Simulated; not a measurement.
Species: Mt I. Configuration: [Rn] 5f14 6d7 7s2 (a chosen configuration; the ground configuration is not known). Method: scalar-relativistic Kohn-Sham, PBE, spin-unpolarised, spherical densities, point nucleus; computed with a radial shooting solver on a logarithmic mesh with Libxc functionals.

X-ray form factor f0, the Fourier transform of the density (f0(0) = 109):

sin(theta)/lambda (1/angstrom),f0 (electrons)
0.05,107.546
0.1,103.742
0.15,98.724
0.2,93.402
0.25,88.228
0.3,83.350
0.4,74.555
0.5,66.981
0.6,60.531
0.8,50.443
1,43.140
1.25,36.536
1.5,31.532
2,23.704

The calculation behind this took 0.28 s (wall time) on one thread (processor not recorded).
